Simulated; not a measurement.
```yaml
crystal:
  periodic: [false, false, false]
  atoms:
    - {symbol: La, position_ang: [-0.002663, -0.000968, 0.004457]}
    - {symbol: O, position_ang: [0.470174, -0.492636, 2.331592]}
    - {symbol: C, position_ang: [1.408838, -0.388722, 3.184082]}
    - {symbol: C, position_ang: [1.149734, -0.884217, 4.585455]}
    - {symbol: C, position_ang: [2.694019, 0.176658, 2.872815]}
    - {symbol: C, position_ang: [3.670454, 0.241390, 3.911526]}
    - {symbol: N, position_ang: [4.477059, 0.297224, 4.766642]}
    - {symbol: C, position_ang: [3.050830, 0.680672, 1.573939]}
    - {symbol: C, position_ang: [4.432461, 1.250258, 1.366494]}
    - {symbol: O, position_ang: [2.255260, 0.670031, 0.581184]}
    - {symbol: H, position_ang: [1.880896, -1.671159, 4.862971]}
    - {symbol: H, position_ang: [1.287236, -0.065428, 5.321466]}
    - {symbol: H, position_ang: [0.122689, -1.284502, 4.655075]}
    - {symbol: H, position_ang: [5.207662, 0.492582, 1.602580]}
    - {symbol: H, position_ang: [4.542647, 1.588486, 0.320857]}
    - {symbol: H, position_ang: [4.612601, 2.098674, 2.058438]}
    - {symbol: O, position_ang: [-2.332341, 0.465400, 0.491592]}
    - {symbol: C, position_ang: [-3.187710, 1.401127, 0.385070]}
    - {symbol: C, position_ang: [-4.589932, 1.136967, 0.875337]}
    - {symbol: C, position_ang: [-2.878361, 2.688207, -0.177135]}
    - {symbol: C, position_ang: [-3.920038, 3.661256, -0.244911]}
    - {symbol: N, position_ang: [-4.777957, 4.464701, -0.303115]}
    - {symbol: C, position_ang: [-1.578308, 3.050301, -0.674101]}
    - {symbol: C, position_ang: [-1.372657, 4.433636, -1.240260]}
    - {symbol: O, position_ang: [-0.583125, 2.257766, -0.660698]}
    - {symbol: H, position_ang: [-4.870489, 1.863531, 1.665511]}
    - {symbol: H, position_ang: [-5.324204, 1.277721, 0.055556]}
    - {symbol: H, position_ang: [-4.658795, 0.107772, 1.270321]}
    - {symbol: H, position_ang: [-1.611200, 5.206478, -0.480904]}
    - {symbol: H, position_ang: [-0.326673, 4.546619, -1.576381]}
    - {symbol: H, position_ang: [-2.063605, 4.614806, -2.089249]}
    - {symbol: O, position_ang: [-0.486761, -2.329301, -0.471693]}
    - {symbol: C, position_ang: [-0.380062, -3.180467, -1.411262]}
    - {symbol: C, position_ang: [-0.869197, -4.584205, -1.153024]}
    - {symbol: C, position_ang: [0.184087, -2.865809, -2.696145]}
    - {symbol: C, position_ang: [0.252743, -3.903225, -3.673698]}
    - {symbol: N, position_ang: [0.311662, -4.757561, -4.480904]}
    - {symbol: C, position_ang: [0.682621, -1.564538, -3.051641]}
    - {symbol: C, position_ang: [1.249376, -1.352651, -4.433780]}
    - {symbol: O, position_ang: [0.667924, -0.572649, -2.255013]}
    - {symbol: H, position_ang: [-1.656592, -4.863756, -1.882920]}
    - {symbol: H, position_ang: [-0.047830, -5.316788, -1.293432]}
    - {symbol: H, position_ang: [-1.267091, -4.656914, -0.125252]}
    - {symbol: H, position_ang: [0.490853, -1.588894, -5.208128]}
    - {symbol: H, position_ang: [1.584581, -0.305876, -4.542318]}
    - {symbol: H, position_ang: [2.099204, -2.041997, -4.617018]}
basis:
  gaussian: {orbitals: def2-SVPD, fitting: {mean_field: def2-universal-jkfit}}
total_charge: 1
magnetization: {spin_polarized: false, initial_magnetization: 1}
hamiltonian: {xc: {name: HSE06}, dispersion: d3bj}
scf: {omitted_lower_state_checks: [starts]}
output: {forces: true}
```

```sh
$ dft run in.yaml --threads 2 --pin off --events-out ev --progress --plain --max-ram 32768MiB --backend cuda --devices 0, --max-vram 18GiB
```

Shortened log:

```
Functional definition: HSE06
2594 factors; integrals over basis functions are off by at most 2.4e-1 eV
2594 factors; integrals over basis functions are off by at most 1.9e-7 eV
mean field evaluation 1: about -36463.0924 eV, gradient 1.4e2 eV
mean field evaluation 2: about -36463.0769 eV, gradient 1.4e2 eV
mean field evaluation 4: about -36489.7317 eV, gradient 7.3e1 eV
mean field evaluation 8: about -36500.9854 eV, gradient 1.9e1 eV
mean field evaluation 16: about -36502.9968 eV, gradient 3.8e-2 eV
mean field -36502.99683879 eV, -1341.4603912055 hartree, gradient 1.2e-5 eV, S^2 0.750000; 0 other end points of the search recorded, 0 dependent functions left out
reference -36502.99696232 eV, -1341.4603957451 hartree; 103, 102 occupied and 634, 635 virtual orbitals, 2594 factors
Total energy: -36504.19155052 eV, -1341.5042960519 hartree
Atom 0 force    -0.001411    -0.001400    -0.001637 eV/Å
Atom 1 force     1.125513     0.201196     0.738827 eV/Å
Atom 2 force    -1.142286    -0.391337    -0.060051 eV/Å
Atom 3 force    -0.046182     0.006279    -0.121156 eV/Å
Atom 4 force     0.093005     0.003512     0.104334 eV/Å
Atom 5 force     0.729445     0.058817     0.763511 eV/Å
Atom 6 force    -1.086810    -0.079034    -1.147985 eV/Å
Atom 7 force    -0.007477     0.313544    -1.171769 eV/Å
Atom 8 force    -0.119422    -0.012466    -0.051310 eV/Å
Atom 9 force     0.674914    -0.082476     1.183890 eV/Å
Atom 10 force    -0.174009     0.212353    -0.105253 eV/Å
Atom 11 force    -0.024126    -0.191453    -0.224583 eV/Å
Atom 12 force     0.342650     0.139316    -0.041217 eV/Å
Atom 13 force    -0.231733     0.172327    -0.048478 eV/Å
Atom 14 force    -0.054576    -0.119148     0.348496 eV/Å
Atom 15 force    -0.078596    -0.231001    -0.166897 eV/Å
Atom 16 force    -0.743523     1.121919    -0.205594 eV/Å
Atom 17 force     0.066160    -1.140725     0.396763 eV/Å
Atom 18 force     0.118945    -0.047536    -0.008095 eV/Å
Atom 19 force    -0.105083     0.092749    -0.002192 eV/Å
Atom 20 force    -0.766437     0.724977    -0.060437 eV/Å
Atom 21 force     1.151614    -1.081421     0.081961 eV/Å
Atom 22 force     1.173908    -0.005613    -0.315645 eV/Å
Atom 23 force     0.051314    -0.118728     0.014942 eV/Å
Atom 24 force    -1.185954     0.672223     0.079496 eV/Å
Atom 25 force     0.106698    -0.172538    -0.213338 eV/Å
Atom 26 force     0.224034    -0.025372     0.192613 eV/Å
Atom 27 force     0.041114     0.344878    -0.137987 eV/Å
Atom 28 force     0.048877    -0.231190    -0.172868 eV/Å
Atom 29 force    -0.347500    -0.055236     0.118292 eV/Å
Atom 30 force     0.166719    -0.079564     0.231385 eV/Å
Atom 31 force     0.200873    -0.737619    -1.127572 eV/Å
Atom 32 force    -0.382251     0.056759     1.148847 eV/Å
Atom 33 force     0.003446     0.120987     0.045245 eV/Å
Atom 34 force     0.003057    -0.104888    -0.094252 eV/Å
Atom 35 force     0.060885    -0.763038    -0.728208 eV/Å
Atom 36 force    -0.082931     1.146991     1.086842 eV/Å
Atom 37 force     0.300401     1.179807     0.005551 eV/Å
Atom 38 force    -0.009597     0.049956     0.120712 eV/Å
Atom 39 force    -0.074817    -1.184292    -0.675476 eV/Å
Atom 40 force     0.211571     0.105186     0.173536 eV/Å
Atom 41 force    -0.192210     0.224672     0.025073 eV/Å
Atom 42 force     0.138273     0.042534    -0.343407 eV/Å
Atom 43 force     0.172306     0.047902     0.232093 eV/Å
Atom 44 force    -0.117911    -0.348763     0.054159 eV/Å
Atom 45 force    -0.230880     0.165956     0.078839 eV/Å
Dipole moment:    -0.003422    -0.001990     0.003978 e Å
Checks for a lower state left out: starts
```

It took 19 s on 2 threads of AMD EPYC 7R13 on a shared host and a share (18 GiB) of an NVIDIA H100 80GB HBM3, peak host memory 1.9 GiB.

In the def2 sets La takes a core potential; there is no spin–orbit coupling. HSE06 is defined as in plane-wave codes, on full-range PBE exchange.

With spin_polarized false and unpaired electrons the run is restricted open-shell.

The dipole of an ion depends on the origin.
